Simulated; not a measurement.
The numbers below are computed, except where a source is named.
Ionisation ladder of neodymium, from Nd XLV to Nd LV. Each ion is in the ground configuration listed by NIST, and IE = E(next ion) - E(this ion). Code: a radial shooting solver on a logarithmic mesh with Libxc functionals. Model: non-relativistic Kohn-Sham, TPSS, spin-polarised, spherical densities, point nucleus; open shells are filled with parallel spins first (spin-orbit coupling, left out, can overturn this in heavy ions); meta-GGA in the generalised Kohn-Sham scheme; relativity is left out, which matters for an element this heavy.

species    configuration  IE, Delta-SCF (eV)  -e(HOMO) (eV)     HOMO  IE, NIST (eV)    kind  error (eV)
Nd XLV      [Ne] 3s2 3p4              3523.7         3480.4  3p down           3567  theory       -43.3
Nd XLVI     [Ne] 3s2 3p3              3643.0         3596.8    3p up           3662  theory       -19.0
Nd XLVII    [Ne] 3s2 3p2              3734.7         3689.0    3p up           3891  theory      -156.3
Nd XLVIII   [Ne] 3s2 3p1              3824.6         3780.1    3p up           3997  theory      -172.4
Nd XLIX         [Ne] 3s2              4011.2         3973.4       3s           4198  theory      -186.8
Nd L            [Ne] 3s1              4107.7         4069.7    3s up           4302  theory      -194.3
Nd LI               [Ne]              9692.8         9569.0       2p           9742  theory       -49.2
Nd LII      [He] 2s2 2p5              9939.1         9816.5  2p down          10002  theory       -62.9
Nd LIII     [He] 2s2 2p4             10179.3        10061.0  2p down          10288  theory      -108.7
Nd LIV      [He] 2s2 2p3             10514.7        10386.5    2p up          10555  theory       -40.3
Nd LV       [He] 2s2 2p2             10769.5        10642.6    2p up          11384  theory      -614.5

Reference values: NIST Atomic Spectra Database (exp. = measured, semi-emp. = semi-empirical, theory = theoretical value adopted there). The ionisation energy per charge of the ion left behind rises most, in proportion, at Nd LI ([Ne]), from 82.155 to 190.06 eV. Relativity is left out here, which matters for elements this heavy. Open shells are spherical and high-spin; term and fine-structure splittings are not resolved.

Run times: 12 timed runs behind this took 0.07 to 0.16 s of wall time each (median 0.1 s), on one thread (processor not recorded).
